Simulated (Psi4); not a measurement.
Psi4 was given this input:
```
memory 2 GB

molecule {
0 2
  C     0.58008620    1.53301453   -0.96095516
  Si    0.00713756    0.06888407    0.01286974
  C    -1.47254256   -0.75170448   -0.88078712
  C     1.38099740   -1.22921438    0.26088818
  O    -0.39364180    0.48500791    1.54593934
  H     0.68586640    2.51481670   -0.53330152
  H     0.87512597    1.46449470   -1.99228082
  H    -2.29978321   -0.05858815   -1.00389879
  H    -1.83859389   -1.60773263   -0.32173943
  H    -1.18887090   -1.09926350   -1.86798752
  H     1.00524767   -2.09157314    0.80171729
  H     2.20629421   -0.81369965    0.82862531
  H     1.76769001   -1.57162811   -0.69292830
  H    -1.09501410    1.10615926    1.71922750
}

set basis sto-3g
set reference uhf

energy('mp2')
print_variables()
```

### Question
Give the MP2 correlation energy at the level MP2/STO-3G (Psi4).

### Answer
-0.2101 Eh

### Question
Estimate the nuclear repulsion energy that MP2/STO-3G returns for this input.

### Answer
239.5887 Eh

### Question
What number of basis functions does MP2/STO-3G give?

### Answer
38

### Question
Predict the total energy from MP2/STO-3G.

### Answer
-477.1235 Eh

These values belong to the state on which the SCF converged, which isn't shown to be the lowest.
